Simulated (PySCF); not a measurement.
A side-by-side comparison of computed properties.

First species: C8H5NO.
Structure used (GFN2-xTB), in Å, numbered top down from 1:
```
atom  x, y, z in Å
N1     3.3457    1.5825    1.2406
C2     2.7727    0.7703    0.6727
C3     2.0852   -0.2853   -0.0625
O4     2.7137   -1.1679   -0.6043
C5     0.6164   -0.1683   -0.0742
C6    -0.1216   -1.1382   -0.7571
C7    -1.4991   -1.0619   -0.7910
C8    -2.1502   -0.0203   -0.1459
C9    -1.4232    0.9460    0.5336
C10   -0.0436    0.8781    0.5730
H11    0.4085   -1.9391   -1.2514
H12   -2.0689   -1.8116   -1.3188
H13   -3.2280    0.0393   -0.1725
H14   -1.9350    1.7541    1.0338
H15    0.5231    1.6304    1.1023
```

Second species: C7H6FNO.
Bonds: C1–C2 (double), C2–C3, C3–C4 (aromatic), C4–C5 (aromatic), C5–C6 (aromatic), C6–F7, C6–C8 (aromatic), C8–N9 (aromatic), N9–O10, C3–N9 (aromatic). Hydrogens: H11, H12 on C1; H13 on C2; H14 on C4; H15 on C5; H16 on C8.

Levels: PBE0/def2-SVPD for dipole moment, HOMO energy, LUMO energy, HOMO–LUMO gap, static isotropic polarisability and electronic spatial extent ⟨r²⟩ about the centre of nuclear charge; TDDFT PBE0/def2-SVPD for lowest singlet excitation; TDA PBE0/def2-SVPD for lowest triplet excitation (Tamm–Dancoff); GFN2-xTB for rotational constant A and rotational constant C. Geometries: GFN2-xTB. All species are isolated and taken at one optimised geometry, non-relativistic unless stated. Electronic properties by PySCF.

The conformers computed, where there is a choice (atom-mapped SMILES and torsion angles):
- `[N:1]#[C:2][C:3](=[O:4])[c:5]1[cH:6][cH:7][cH:8][cH:9][cH:10]1`: C2–C3–C5–C6 180°
- `[CH2:1]=[CH:2][c:3]1[cH:4][cH:5][c:6]([F:7])[cH:8][n+:9]1[O-:10]`: C1–C2–C3–C4 0°

Which has the higher HOMO energy?

The second: -6.60 eV against -8.22 eV, a difference of 1.62 eV.

Which of the two has the higher static isotropic polarisability, and by how much?

The second: 101.2 au against 98.4 au, a difference of 2.8 au.

Which of the two has the higher HOMO–LUMO gap, and by how much?

The first: 5.17 eV against 4.75 eV, a difference of 0.42 eV.

Which of the two has the higher LUMO energy, and by how much?

The second: -1.85 eV against -3.05 eV, a difference of 1.20 eV.

Which of the two has the higher ⟨r²⟩, and by how much?

The second: 1465 bohr² against 1429 bohr², a difference of 36 bohr².

Which has the higher S1 energy?

The second: 3.90 eV against 3.66 eV, a difference of 0.24 eV.

Which of the two has the higher dipole moment, and by how much?

The first: 5.04 D against 3.46 D, a difference of 1.58 D.

Which of the two has the higher T1 energy, and by how much?

The first: 3.11 eV against 2.52 eV, a difference of 0.59 eV.

On the first: S1 lies 1.51 eV below the HOMO–LUMO gap; its leading configuration is HOMO−2→LUMO, weight 0.97. A dipole of 5.04 D is allowed in Cs, and pure rotational transitions are dipole-allowed.

On the second: S1 lies 0.85 eV below the HOMO–LUMO gap; its leading configuration is HOMO→LUMO, weight 0.51, beside HOMO→LUMO+1, weight 0.36. No computed singlet falls in the visible range (750 to 380 nm, 1.65 to 3.26 eV); S1 lies 0.64 eV above its blue end.

Time and hardware: of two timed runs behind this (TDDFT PBE0/def2-SVPD; inputs of 15 to 16 atoms), the shorter took 88 s of wall time and the longer 2.6 min, on one thread (processor not recorded).
